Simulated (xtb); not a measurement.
Here is a job for xtb.
```
$ xtb mol.xyz --gfn 0 --uhf 1 --alpb acetonitrile --json

# file mol.xyz
5

C      0.00264829    -0.06828774    -0.33519194
C     -0.00792577     0.20437077     1.00315867
F      1.10369101    -0.18963354    -1.05085347
F     -1.08703009    -0.23997814    -1.05790539
N     -0.01689762     0.43571527     2.13871848
```

Problem. What does this run give for the total energy, partial charges in atom order?

Solution. 
```yaml
total_energy: -14.8065 Eh
partial_charges_in_atom_order: C1 0.50, C2 0.41, F3 -0.20, F4 -0.20, N5 -0.51
```
